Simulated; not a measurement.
Relaxation of (Me)3Hf-S-SiH3 (C₃H₁₂HfSSi) with RKS B3LYP-D4/def2-SVP.

```sh
$ dft run in.yaml --threads 4 --pin off --events-out ev --progress --plain --max-ram 4787MiB
```

```yaml
crystal:
  periodic: [false, false, false]
  atoms:
    - {symbol: Hf, position_ang: [0.342460, 0.112300, 0.436470]}
    - {symbol: C, position_ang: [1.282300, -1.677800, -0.638920]}
    - {symbol: C, position_ang: [1.429570, 0.540130, 2.377910]}
    - {symbol: C, position_ang: [0.246620, 2.014220, -0.833280]}
    - {symbol: S, position_ang: [-2.078140, -0.518120, 1.101960]}
    - {symbol: Si, position_ang: [-2.677530, -0.800460, -0.882050]}
    - {symbol: H, position_ang: [1.419010, -1.518210, -1.717970]}
    - {symbol: H, position_ang: [2.269900, -1.967980, -0.253980]}
    - {symbol: H, position_ang: [0.650730, -2.573820, -0.547690]}
    - {symbol: H, position_ang: [2.390330, 1.050850, 2.227240]}
    - {symbol: H, position_ang: [1.647680, -0.373550, 2.947720]}
    - {symbol: H, position_ang: [0.832390, 1.184090, 3.038090]}
    - {symbol: H, position_ang: [-0.731290, 2.506180, -0.725130]}
    - {symbol: H, position_ang: [0.373670, 1.834900, -1.910950]}
    - {symbol: H, position_ang: [0.994990, 2.773860, -0.566820]}
    - {symbol: H, position_ang: [-3.766910, 0.116560, -1.194050]}
    - {symbol: H, position_ang: [-1.523590, -0.519690, -1.792120]}
    - {symbol: H, position_ang: [-3.102180, -2.183440, -1.066430]}
basis:
  gaussian: {orbitals: def2-SVP}
hamiltonian: {xc: {name: B3LYP}, dispersion: d4}
scf: {lower_state_search: "off"}
output: {orbitals: {seedname: orbitals}}
relax: {f_tol: 0.02, max_steps: 100}
```

It took 51 s on 4 threads of Arm Neoverse V2 on a shared host.

Positions (Å) and forces (eV/Å) at steps 1, 2, 3, 4, 5, 7, 10, 13, 14 of 14:

```xyz
18
step=1 energy=-23322.0937 eV
Hf    0.342    0.112    0.436   -0.889   -0.211    0.191
C     1.282   -1.678   -0.639   -0.199    0.680    0.276
C     1.430    0.540    2.378   -0.240   -0.147   -0.726
C     0.247    2.014   -0.833    0.181   -0.652    0.320
S    -2.078   -0.518    1.102    1.446    0.440    0.687
Si   -2.678   -0.800   -0.882    0.238    0.028   -0.309
H     1.419   -1.518   -1.718   -0.030    0.169   -0.258
H     2.270   -1.968   -0.254    0.242    0.042    0.222
H     0.651   -2.574   -0.548   -0.240   -0.106    0.109
H     2.390    1.051    2.227    0.250    0.145   -0.105
H     1.648   -0.374    2.948    0.009   -0.291    0.052
H     0.832    1.184    3.038   -0.233    0.177    0.072
H    -0.731    2.506   -0.725   -0.256   -0.007    0.124
H     0.374    1.835   -1.911    0.039   -0.181   -0.216
H     0.995    2.774   -0.567    0.240    0.096    0.193
H    -3.767    0.117   -1.194   -0.447    0.354   -0.289
H    -1.524   -0.520   -1.792    0.073    0.016   -0.104
H    -3.102   -2.183   -1.066   -0.185   -0.552   -0.239
18
step=2 energy=-23322.1275 eV
Hf    0.201    0.080    0.467    2.612    0.684   -0.557
C     1.234   -1.539   -0.597    0.061   -0.416   -0.199
C     1.399    0.520    2.253    0.104    0.037    0.226
C     0.276    1.884   -0.781   -0.150    0.370   -0.249
S    -1.943   -0.480    1.160   -2.375   -0.628    0.680
Si   -2.628   -0.789   -0.848   -0.092   -0.046   -0.319
H     1.373   -1.372   -1.681   -0.040    0.065    0.003
H     2.227   -1.796   -0.179   -0.028    0.085    0.074
H     0.605   -2.443   -0.493    0.021   -0.153   -0.054
H     2.364    1.032    2.084   -0.028   -0.007   -0.102
H     1.617   -0.404    2.818   -0.002   -0.056    0.056
H     0.799    1.172    2.915   -0.027    0.056    0.115
H    -0.703    2.385   -0.666   -0.063    0.140   -0.069
H     0.412    1.697   -1.862   -0.005   -0.060    0.009
H     1.046    2.618   -0.479    0.017   -0.087    0.083
H    -3.729    0.127   -1.228   -0.075    0.129    0.093
H    -1.485   -0.512   -1.781    0.065    0.022    0.099
H    -3.066   -2.182   -1.102    0.004   -0.135    0.111
18
step=3 energy=-23322.3542 eV
Hf    0.250    0.095    0.467    0.278    0.068   -0.121
C     1.246   -1.574   -0.606   -0.008   -0.089   -0.031
C     1.414    0.526    2.297    0.032    0.018   -0.009
C     0.266    1.922   -0.794   -0.049    0.068   -0.047
S    -2.017   -0.502    1.138   -0.455   -0.116    0.236
Si   -2.691   -0.810   -0.873    0.135    0.032   -0.081
H     1.392   -1.363   -1.682   -0.005    0.019   -0.001
H     2.245   -1.773   -0.173    0.004    0.007    0.016
H     0.668   -2.519   -0.536    0.052    0.091    0.002
H     2.382    1.020    2.088    0.017    0.008   -0.002
H     1.630   -0.398    2.864    0.011   -0.028    0.015
H     0.841    1.195    2.967    0.001    0.014    0.006
H    -0.693    2.475   -0.725    0.086   -0.049    0.003
H     0.439    1.707   -1.865    0.006   -0.017    0.009
H     1.065    2.614   -0.465    0.006    0.004    0.016
H    -3.790    0.124   -1.226   -0.053    0.029   -0.001
H    -1.527   -0.525   -1.778   -0.029   -0.010   -0.017
H    -3.118   -2.214   -1.097   -0.029   -0.051    0.007
18
step=4 energy=-23322.3677 eV
Hf    0.232    0.091    0.472    0.039    0.013    0.009
C     1.251   -1.563   -0.608   -0.021   -0.007    0.006
C     1.416    0.524    2.295    0.004    0.010   -0.055
C     0.274    1.917   -0.796   -0.023   -0.004    0.000
S    -2.067   -0.515    1.161    0.005   -0.001   -0.021
Si   -2.696   -0.811   -0.871   -0.062   -0.016    0.040
H     1.405   -1.335   -1.681   -0.009    0.010    0.014
H     2.249   -1.756   -0.167   -0.012    0.009    0.008
H     0.681   -2.511   -0.553    0.032    0.047   -0.002
H     2.388    1.004    2.074   -0.002   -0.003   -0.008
H     1.625   -0.400    2.867    0.001   -0.014    0.005
H     0.856    1.206    2.964    0.002    0.002   -0.002
H    -0.686    2.469   -0.752    0.053   -0.026   -0.003
H     0.475    1.694   -1.861   -0.002   -0.009    0.025
H     1.066    2.611   -0.450   -0.008   -0.012    0.008
H    -3.801    0.121   -1.220   -0.014    0.012   -0.033
H    -1.538   -0.530   -1.785    0.022    0.008    0.037
H    -3.129   -2.217   -1.089   -0.005   -0.020   -0.029
18
step=5 energy=-23322.3699 eV
Hf    0.221    0.088    0.464    0.112    0.035    0.061
C     1.269   -1.554   -0.605   -0.064    0.019   -0.007
C     1.411    0.521    2.284   -0.026   -0.004   -0.057
C     0.290    1.919   -0.792   -0.043   -0.041   -0.001
S    -2.077   -0.519    1.160   -0.041   -0.014   -0.022
Si   -2.726   -0.818   -0.865   -0.029   -0.008    0.046
H     1.424   -1.322   -1.675    0.002    0.000    0.005
H     2.264   -1.733   -0.155    0.006    0.008    0.010
H     0.708   -2.508   -0.552    0.023    0.014   -0.006
H     2.386    0.992    2.058    0.003   -0.001   -0.015
H     1.615   -0.402    2.860   -0.002   -0.009    0.002
H     0.859    1.210    2.952    0.001    0.002    0.001
H    -0.667    2.475   -0.758    0.027   -0.005   -0.008
H     0.501    1.693   -1.855    0.002    0.001    0.007
H     1.081    2.605   -0.434    0.006   -0.004    0.010
H    -3.830    0.114   -1.219   -0.014    0.013   -0.014
H    -1.569   -0.537   -1.777    0.042    0.011   -0.001
H    -3.159   -2.224   -1.089   -0.005   -0.018   -0.012
18
step=7 energy=-23322.3724 eV
Hf    0.211    0.087    0.478   -0.040   -0.012   -0.001
C     1.262   -1.539   -0.604   -0.022    0.001   -0.001
C     1.416    0.520    2.282    0.004    0.010   -0.004
C     0.289    1.907   -0.789   -0.017   -0.009   -0.002
S    -2.098   -0.526    1.163    0.010    0.001   -0.016
Si   -2.738   -0.823   -0.865    0.006    0.002    0.023
H     1.420   -1.294   -1.672    0.000    0.001    0.010
H     2.258   -1.701   -0.149    0.009   -0.005   -0.001
H     0.721   -2.503   -0.563    0.011    0.009    0.000
H     2.398    0.966    2.035   -0.006   -0.007    0.002
H     1.606   -0.399    2.867    0.001    0.007   -0.001
H     0.887    1.232    2.946    0.013   -0.009   -0.008
H    -0.663    2.470   -0.780    0.015   -0.004   -0.002
H     0.525    1.674   -1.844    0.000    0.001    0.016
H     1.078    2.587   -0.414    0.002    0.007   -0.002
H    -3.837    0.111   -1.230    0.000   -0.007   -0.001
H    -1.568   -0.538   -1.761    0.019    0.005   -0.011
H    -3.167   -2.229   -1.100   -0.004    0.006   -0.001
18
step=10 energy=-23322.3738 eV
Hf    0.187    0.081    0.489    0.009    0.005   -0.001
C     1.242   -1.539   -0.598    0.006    0.007   -0.001
C     1.428    0.518    2.269    0.006    0.019    0.021
C     0.263    1.904   -0.773    0.008    0.009   -0.004
S    -2.120   -0.537    1.173    0.002   -0.001    0.004
Si   -2.718   -0.821   -0.867    0.010    0.004   -0.008
H     1.398   -1.286   -1.664   -0.001   -0.001    0.000
H     2.241   -1.696   -0.146   -0.003    0.000    0.001
H     0.709   -2.507   -0.563   -0.004   -0.004    0.001
H     2.433    0.885    1.981   -0.026   -0.013    0.011
H     1.572   -0.384    2.895   -0.001    0.018   -0.011
H     0.964    1.294    2.909    0.016   -0.026   -0.024
H    -0.702    2.443   -0.812    0.010   -0.007   -0.001
H     0.555    1.673   -1.815   -0.004    0.004    0.013
H     1.017    2.607   -0.366   -0.015   -0.012   -0.006
H    -3.808    0.114   -1.255   -0.002    0.001    0.000
H    -1.523   -0.527   -1.731   -0.010   -0.002    0.006
H    -3.138   -2.225   -1.126   -0.001   -0.002    0.000
18
step=13 energy=-23322.3741 eV rejected
Hf    0.192    0.079    0.484    0.013    0.005    0.010
C     1.245   -1.539   -0.606   -0.007   -0.007    0.001
C     1.431    0.519    2.264    0.012   -0.004    0.011
C     0.257    1.907   -0.769   -0.007    0.014   -0.008
S    -2.109   -0.549    1.179    0.008    0.007   -0.016
Si   -2.714   -0.821   -0.861   -0.030   -0.018    0.006
H     1.414   -1.282   -1.668    0.002    0.000    0.000
H     2.236   -1.714   -0.144   -0.001    0.002   -0.001
H     0.698   -2.500   -0.583    0.004    0.004   -0.002
H     2.459    0.819    1.981   -0.016   -0.004    0.003
H     1.517   -0.365    2.927   -0.003    0.017   -0.010
H     1.001    1.343    2.865    0.005   -0.010   -0.005
H    -0.725    2.409   -0.854    0.017   -0.007   -0.001
H     0.607    1.690   -1.796   -0.004    0.004    0.013
H     0.963    2.637   -0.325   -0.010   -0.013   -0.007
H    -3.810    0.113   -1.238    0.003    0.003    0.001
H    -1.529   -0.522   -1.734    0.013    0.006    0.009
H    -3.134   -2.225   -1.121    0.000    0.000   -0.005
18
step=14 energy=-23322.3742 eV
Hf    0.193    0.081    0.487   -0.011   -0.004   -0.012
C     1.244   -1.538   -0.605    0.000    0.001    0.002
C     1.432    0.518    2.267   -0.001    0.002   -0.002
C     0.258    1.906   -0.771    0.000   -0.003    0.003
S    -2.111   -0.546    1.177   -0.001    0.001    0.002
Si   -2.718   -0.822   -0.862    0.009   -0.002   -0.003
H     1.412   -1.281   -1.668    0.000    0.002    0.002
H     2.237   -1.710   -0.145    0.002   -0.001    0.000
H     0.700   -2.500   -0.580    0.000    0.000    0.000
H     2.455    0.830    1.982    0.005    0.001    0.000
H     1.528   -0.368    2.923    0.000   -0.003    0.002
H     0.996    1.334    2.875    0.000    0.001    0.000
H    -0.721    2.415   -0.848   -0.003    0.000    0.000
H     0.598    1.686   -1.801    0.001   -0.002    0.000
H     0.972    2.630   -0.334    0.004    0.004    0.002
H    -3.811    0.113   -1.243    0.000    0.001    0.004
H    -1.528   -0.523   -1.730   -0.002    0.000   -0.002
H    -3.137   -2.226   -1.125   -0.002    0.000    0.001
```

In the def2 sets Hf takes a core potential; there is no spin–orbit coupling.
